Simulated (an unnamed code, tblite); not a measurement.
Forces on Al(SMe2)H3 (C₂H₉AlS) at its r2SCAN-D4/def2-SVP geometry. The state is a singlet with charge 0.

The xTB rows come from tblite.

GFN1-xTB (tblite), largest force 0.57 eV/Å:

```xyz
13
positions Å, forces eV/Å
Al   -1.356   -0.330    1.488    0.015    0.032   -0.064
S     0.787   -0.512    0.275   -0.070    0.009    0.036
C     1.155    1.244    0.006    0.029    0.072   -0.047
C     0.187   -0.985   -1.370   -0.002    0.001   -0.090
H     0.255    1.769   -0.345    0.388   -0.071    0.065
H     1.979    1.342   -0.716   -0.345    0.027    0.238
H     1.465    1.654    0.977   -0.096   -0.134   -0.314
H    -0.668   -0.355   -1.656    0.312   -0.247   -0.043
H     1.005   -0.900   -2.100   -0.358   -0.004    0.219
H    -0.136   -2.032   -1.299    0.109    0.337   -0.023
H    -0.824    0.336    2.844   -0.224   -0.262   -0.458
H    -1.783   -1.873    1.476    0.130    0.556    0.049
H    -2.067    0.641    0.418    0.111   -0.315    0.432
```

GFN2-xTB (tblite), largest force 0.45 eV/Å:

```
Al -0.385 0.103 0.103
S 0.120 -0.084 0.052
C 0.016 0.370 0.007
C -0.195 -0.116 -0.292
H 0.306 -0.192 0.124
H -0.358 -0.078 0.259
H -0.120 -0.152 -0.345
H 0.296 -0.214 0.110
H -0.317 0.016 0.317
H 0.111 0.379 -0.017
H 0.033 -0.158 -0.353
H 0.233 0.302 -0.067
H 0.259 -0.176 0.103
```

r2SCAN-D4/def2-TZVP (unnamed code), largest force 0.32 eV/Å:

```
Al 0.112 0.005 -0.089
S -0.129 0.128 -0.116
C 0.024 0.142 -0.010
C -0.058 -0.044 -0.125
H 0.250 -0.174 0.097
H -0.235 -0.038 0.198
H -0.089 -0.119 -0.261
H 0.253 -0.167 0.101
H -0.225 -0.015 0.212
H 0.088 0.287 -0.010
H -0.019 -0.026 -0.041
H 0.013 0.050 0.006
H 0.015 -0.031 0.039
```

Wall time with 13 atoms in the input: r2SCAN-D4/def2-TZVP single point in the unnamed code, 4 s on 4 threads, on Arm Neoverse V1. The hosts were shared with other jobs. The unnamed code was a development build.
